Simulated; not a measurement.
A structure relaxed at PBE0-D4/def2-TZVP, charge 0, multiplicity 1:

Cartesian coordinates in Å:
```
C 1.223 -0.648 -1.094
Se -0.481 0.198 -1.452
C -0.753 1.019 0.316
C -1.051 -0.105 1.218
S -0.018 -0.744 2.284
H 1.146 -1.288 -0.215
H 1.450 -1.254 -1.970
H 1.997 0.103 -0.951
H -1.607 1.685 0.178
H 0.137 1.576 0.601
H -2.043 -0.543 1.086
```

Question: Give its formula and SMILES.

Answer: C3H6SSe, `C[Se]CC=S`.

Question: Summarise the bond lengths by kind.

Answer: 2 × C–Se 1.936 to 1.968 Å; 6 × C–H 1.088 to 1.092 Å; 1 × C–C 1.472 Å; 1 × C–S 1.616 Å.

Results of the Gaussian-basis code of the program.

Wall-clock time of a run on this molecule (11 atoms): PBE0-D4/def2-TZVP relaxation, 55 s. It ran on 4 threads of Arm Neoverse V1. The host was shared, so the time is rough. The program was a development build.
